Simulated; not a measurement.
Results of a calculation; reference values are marked as such.
H, 1 electrons, occupied as 1s1. Level of theory: scalar-relativistic Kohn-Sham, revPBE, spin-polarised, spherical densities, point nucleus; open shells are filled with parallel spins first (a radial shooting solver on a logarithmic mesh with Libxc functionals).

Normalised radial functions P(r) = r R(r), r in bohr:

r         1s up
0.09246  0.1718
0.1076   0.1968
0.1253   0.2250
0.1459   0.2565
0.1698   0.2913
0.1977   0.3294
0.2302   0.3709
0.2701   0.4176
0.3144   0.4643
0.3661   0.5124
0.4261   0.5605
0.4961   0.6069
0.5775   0.6495
0.6724   0.6857
0.7827   0.7126
0.9112   0.7273
1.061    0.7269
1.235    0.7091
1.438    0.6728
1.674    0.6183
1.948    0.5479
2.268    0.4661
2.641    0.3790
3.074    0.2932
3.579    0.2147
4.166    0.1474
4.85     0.0937
5.646    0.0542

1s up: eigenvalue -7.628 eV, 0 radial nodes, <r> = 1.53 bohr, 90 % of the charge inside 2.76 bohr.

The run behind this took 0.04 s of wall time on one thread (processor not recorded).
